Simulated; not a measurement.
# Pulling the pair apart

The pair of Li⁺ (SMILES [Li+], atom 1) and CHF3 (SMILES FC(F)F, atoms 2–6), both closed shells, in one local arrangement (a lower one may exist), relaxed at PBE0-D4/def2-TZVP:

```xyz
6
angstrom
Li 0.2484 0.2636 -2.0349
F -0.7298 0.7854 -0.3494
C -0.0387 -0.0371 0.5012
F -0.8172 -0.9923 0.8902
F 0.9283 -0.5542 -0.3205
H 0.4090 0.5346 1.3135
```

CHF3 is shifted rigidly along the line between the mean atom positions of the two fragments (negative: closer). Counterpoise interaction energies in kcal/mol. Basis: def2-TZVPPD; cores frozen in the correlated methods. The outer core shell of Li, Na, Mg and K is correlated.

```csv
shift (Å),r2SCAN-D4,PBE-D4,HF
-0.20,-18.42,-19.24,-19.34
-0.10,-19.96,-20.86,-20.75
0.00,-20.48,-21.43,-21.15
0.10,-20.31,-21.28,-20.88
0.24,-19.36,-20.34,-19.83
0.50,-16.70,-17.71,-17.07
1.01,-11.91,-13.13,-12.12
2.02,-6.35,-6.65,-6.66
```

Question: What does CCSD(T) give at these shifts? (To be estimated.)

Answer: By the calculation: -18.29, -19.94, -20.54, -20.42, -19.52, -16.86, -11.84, -6.28 kcal/mol. For zero shift, CCSD(T) at an estimated basis limit (MP2 extrapolated from triple and quadruple zeta, plus CCSD(T) − MP2 in triple zeta) gives -21.40 kcal/mol. These are counterpoise interaction energies, counted from the two frozen fragments.

No T1 diagnostic of these runs exceeds 0.013.

For scale, one of the runs: CCSD(T)/def2-TZVPPD, 196 basis functions, launched by `dft run in.yaml --threads 4 --pin off --events-out ev --progress --plain --max-ram 9574MiB`. The run took 32 s on 4 CPU threads of an Intel Xeon Platinum 8259CL (shared host), with 2.7 GiB of host memory at its peak.
